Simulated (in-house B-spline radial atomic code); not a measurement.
A run on Os⁻ that did not converge. Method: scalar-relativistic (X2C) B3LYP, spin-polarised, spherical fractional occupations, exact exchange averaged over the configuration, Fermi nucleus of rms radius 5.4126 fm; computed with an all-electron radial atomic-structure program (B-spline basis).

Command:
```bash
python run_scf.py task.json out
```
Settings (nuclear radius in fm, mass in u):
```
Z                76
configuration    [Xe] 4f14 5d7 6s2
hamiltonian      x2c
method           b3lyp
spin_polarised   True
nucleus          fermi
rms_radius       5.4126
atomic_mass      191.96148
speed_of_light   137.035999084
exact_exchange   averaged over the configuration
```

First and last ten iterations of the last attempt (damped for 15 steps, keeping 80 % of the old Fock matrix, then DIIS):
```
 iter        energy (Eh)    residual
    1      -17253.823423    5.75e-01
    2      -17237.159091    3.50e-01
    3      -17255.642753    9.65e-02
    4      -17255.871054    5.00e-02
    5      -17255.928099    3.08e-02
    6      -17255.948055    2.07e-02
    7      -17255.957432    1.46e-02
    8      -17255.962605    1.07e-02
    9      -17255.965640    8.00e-03
   10      -17255.967461    5.98e-03
  111      -17255.344803    5.51e-02
  112      -17255.344011    5.52e-02
  113      -17255.342295    5.52e-02
  114      -17255.346769    5.50e-02
  115      -17255.340198    5.53e-02
  116      -17255.966126    5.89e-03
  117      -17255.966091    5.92e-03
  118      -17255.972801    6.78e-04
  119      -17255.384948    5.28e-02
  120      -17255.385125    5.27e-02
 not converged after 120 iterations
```

The smallest residual met was 6.8e-04; the threshold is about 8e-07. No energy from this run should be used. Run time, properties included: 6.1 s on 1 thread of Intel(R) Xeon(R) Platinum 8488C (shared host).
